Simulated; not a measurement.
Results of a calculation; reference values are marked as such.
Species: Ac4+. Configuration: [Hg] 6p5.

Level of theory: Dirac Kohn-Sham, BLYP, spin-unpolarised, spherical densities, finite nucleus; open shells fill j = l - 1/2 first; Fermi nuclear charge, rms radius 5.6697 fm (a radial shooting solver on a logarithmic mesh with Libxc functionals).

Energy parts (eV):
total: -701286.22
kinetic: 843602.03
electron-nucleus: -1793191.05
Hartree: 260563.11
exchange-correlation: -12260.31

Orbitals (lengths in bohr, moments of r in powers of bohr; <r^-3> diverges for s and p1/2):
orbital  occ.  eigenvalue (eV)       <r^4>  <r^-3>
1s1/2       2        -106801.1   2.337e-07       -
2s1/2       2        -19725.95  0.00003223       -
2p1/2       2        -19018.01  0.00001858       -
2p3/2       4        -15767.70  0.00003334   31340
3s1/2       2        -4944.023    0.001150       -
3p1/2       2        -4618.899   0.0009798       -
3p3/2       4        -3876.781    0.001502    7661
3d3/2       4        -3349.463   0.0009599    1358
3d5/2       6        -3196.319    0.001087    1065
4s1/2       2        -1253.908     0.02384       -
4p1/2       2        -1108.311     0.02448       -
4p3/2       4        -918.1747     0.03631    1980
4d3/2       4        -682.7981     0.03908   326.4
4d5/2       6        -647.5432     0.04369   249.3
4f5/2       6        -339.0693     0.05054   59.84
4f7/2       8        -330.1894     0.05342   56.23
5s1/2       2        -295.8349      0.4594       -
5p1/2       2        -240.8900      0.5652       -
5p3/2       4        -198.1200      0.8486   443.3
5d3/2       4        -117.7066       1.553   58.53
5d5/2       6        -111.4949       1.755   44.12
6s1/2       2         -73.4712       10.68       -
6p1/2       2         -57.6151       16.51       -
6p3/2       3         -50.1001       24.89   77.30

The highest occupied level is 6p3/2 at -50.100 eV. The density falls to 0.001 e/bohr^3 at r = 3.54 bohr. Summed over all electrons, <r^2> = 46.41 bohr^2, which gives a Langevin (diamagnetic) susceptibility term of -36.8 x 10^-6 cm^3/mol. For comparison, the ionisation energy in NIST's Atomic Spectra Database is 55 eV (theoretical). In exact Kohn-Sham theory the highest level is minus the ionisation energy, but local and semilocal functionals leave it too shallow, through self-interaction and a potential that decays too fast; potentials with the right tail come closer. The electron density at the nucleus is 4.848e+06 e/bohr^3.

Beside tabulated values, note that spin-unpolarised runs miss the spin-polarisation part of the exchange energy of open shells.

Time and hardware: the run behind this needed 0.19 s of wall time on one thread (processor not recorded).
